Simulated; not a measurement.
Consider the redistribution: `[F][AlH][CH2][SiH3]` + `C[SiH2]C[SiH2]Cl` → `[SiH3][CH2][AlH][SiH2]Cl` + `C[SiH2]CF`.

Isolated molecules relaxed with PBE0-D4/def2-TZVP; ΔE leaves out vibrations. CBS: MP2 limit from def2 TZ/QZ plus the TZ coupled-cluster correction, frozen cores. DFT in def2-TZVPP. B3LYP here is the variant with VWN-RPA as its local correlation; programs differ in this. One conformer a species, not always the lowest. Close contacts that the SMILES don't draw, and that count in the energies: Cl···Al 2.50 Å in `[SiH3][CH2][AlH][SiH2]Cl`.

```json
{"level": "PBE-D4", "ΔE (kJ/mol)": "284.1", "difference from CCSD(T)/CBS": "-39.9"}
{"level": "r2SCAN-D4", "ΔE (kJ/mol)": "310.0", "difference from CCSD(T)/CBS": "-14.0"}
{"level": "PBE0-D4", "ΔE (kJ/mol)": "297.5", "difference from CCSD(T)/CBS": "-26.5"}
{"level": "B3LYP-D4", "ΔE (kJ/mol)": "308.6", "difference from CCSD(T)/CBS": "-15.4"}
{"level": "ωB97X-V", "ΔE (kJ/mol)": "309.0", "difference from CCSD(T)/CBS": "-15.0"}
{"level": "ωB97M-V", "ΔE (kJ/mol)": "312.9", "difference from CCSD(T)/CBS": "-11.1"}
{"level": "B2PLYP", "ΔE (kJ/mol)": "324.5", "difference from CCSD(T)/CBS": "0.5"}
{"level": "PBE", "ΔE (kJ/mol)": "287.5", "difference from CCSD(T)/CBS": "-36.5"}
{"level": "r2SCAN", "ΔE (kJ/mol)": "310.8", "difference from CCSD(T)/CBS": "-13.2"}
{"level": "PBE0", "ΔE (kJ/mol)": "300.7", "difference from CCSD(T)/CBS": "-23.3"}
{"level": "B3LYP", "ΔE (kJ/mol)": "314.2", "difference from CCSD(T)/CBS": "-9.8"}
{"level": "HF/def2-TZVPP", "ΔE (kJ/mol)": "338.4", "difference from CCSD(T)/CBS": "14.4"}
{"level": "MP2/def2-TZVPP", "ΔE (kJ/mol)": "340.2", "difference from CCSD(T)/CBS": "16.2"}
{"level": "SCS-MP2/def2-TZVPP", "ΔE (kJ/mol)": "334.1", "difference from CCSD(T)/CBS": "10.1"}
{"level": "CCSD/def2-TZVPP", "ΔE (kJ/mol)": "324.3", "difference from CCSD(T)/CBS": "0.3"}
{"level": "CCSD(T)/def2-TZVPP", "ΔE (kJ/mol)": "319.7", "difference from CCSD(T)/CBS": "-4.3"}
{"level": "HF/def2-QZVPP", "ΔE (kJ/mol)": "341.9", "difference from CCSD(T)/CBS": "17.9"}
{"level": "MP2/def2-QZVPP", "ΔE (kJ/mol)": "343.8", "difference from CCSD(T)/CBS": "19.8"}
{"level": "SCS-MP2/def2-QZVPP", "ΔE (kJ/mol)": "338.3", "difference from CCSD(T)/CBS": "14.3"}
{"level": "HF/CBS(def2)", "ΔE (kJ/mol)": "342.4", "difference from CCSD(T)/CBS": "18.4"}
{"level": "MP2/CBS(def2)", "ΔE (kJ/mol)": "344.4", "difference from CCSD(T)/CBS": "20.4"}
{"level": "CCSD/CBS(def2)", "ΔE (kJ/mol)": "328.6", "difference from CCSD(T)/CBS": "4.6"}
{"level": "CCSD(T)/CBS", "ΔE (kJ/mol)": "324.0", "difference from CCSD(T)/CBS": "0"}
```

Largest T1 diagnostic among the species: 0.012.

The D4 term adds −5.6 kJ/mol with B3LYP and −3.2 kJ/mol with PBE0; it sums over pairs of atoms, weighted by their polarisabilities, and B3LYP, whose exchange is more repulsive, gets the larger term. From PBE to PBE0 (25 % exact exchange), in def2-TZVPP and without D4, ΔE moves by +13.1 kJ/mol.

CCSD(T)/CBS has its own doubt, a few kJ/mol and more with outer-core shells, so smaller differences from it don't rank the levels.

Wall times of runs on species here (10 to 14 atoms): PBE-D4/def2-TZVPP single point (4 runs), 3.5 to 4.6 s each on 2 to 4 threads, plus one NVIDIA H100 GPU for one of the runs; B3LYP-D4/def2-TZVPP single point (4 runs), 4.2 to 11 s each on 2 to 4 threads, plus one NVIDIA H100 GPU for one of the runs; wB97X-V/def2-TZVPP single point (4 runs), 4.1 to 16 s each on 2 to 4 threads, plus one NVIDIA H100 GPU for one of the runs; wB97M-V/def2-TZVPP single point (4 runs), 5.5 to 24 s each on 2 to 4 threads, plus one NVIDIA H100 GPU for one of the runs; PBE0-D4/def2-TZVP relaxation (4 runs), 16 to 87 s each on 2 to 4 threads, plus one NVIDIA H100 GPU for one of the runs; CCSD(T)/def2-TZVPP single point (4 runs), 6 s to 17 min each on 2 to 4 threads, plus one NVIDIA H100 GPU for one of the runs. They ran on AMD EPYC 7R13 or Arm Neoverse V1. The hosts and some GPUs were shared, and the program was a development build.
